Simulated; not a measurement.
Reactions of C₅H₁₂AlCl, SMILES `CC(C)(C)[CH2][AlH][Cl]`.

Program: an electronic-structure code. Geometries: PBE0-D4/def2-TZVP. ΔE: electronic, gas phase. CCSD(T)/CBS adds triple-zeta CCSD(T) − MP2 to the extrapolated MP2 energy (def2 sets, frozen cores). This one scheme is used for every species. Functionals use def2-TZVPP. Elements past krypton have def2 core potentials. For Sn outer-core shells are correlated without core-valence functions, which leaves a few kJ/mol of doubt a bond. One conformer a species, not always the lowest.

```tsv
reaction	CCSD/CBS(def2) (kJ/mol)	ωB97M-V (kJ/mol)	ωB97X-V (kJ/mol)	HF/CBS(def2) (kJ/mol)
`CC(C)(C)[CH2][AlH][Cl]` + H₂S → `CC(C)(C)CS` + `[AlH2][Cl]`	42	45	40	34
`CC(C)(C)[CH2][AlH][Cl]` + `C[O][SnH]([F])[O]C` → `C[O][Sn]([F])([O]C)[C](C)(C)C` + `[CH3][AlH][Cl]`	-44	-37	-36	-31
`CC(C)(C)[CH2][AlH][Cl]` + `O[SiH3]` → `[SiH3]O[CH2][AlH][Cl]` + `CC(C)C`	67	63	59	53
`CC(C)(C)[CH2][AlH][Cl]` + H₂O → `[OH][AlH][Cl]` + `CC(C)(C)C`	-154	-150	-153	-179
```

Q: Give the CCSD(T)/CBS values in the same order. (Estimate.)

A: the program gave: 42, -46, 68, -149 kJ/mol.

Largest T1 diagnostic: 0.014, for `C[O][SnH]([F])[O]C`.

Wall-clock times of runs on species here: PBE0-D4/def2-TZVP vibrational analysis (7 runs), 0.8 to 83 s each. They ran on 2 to 4 threads of Arm Neoverse V1 or Intel Xeon 6975P-C (where recorded). Some shared hosts; development build.
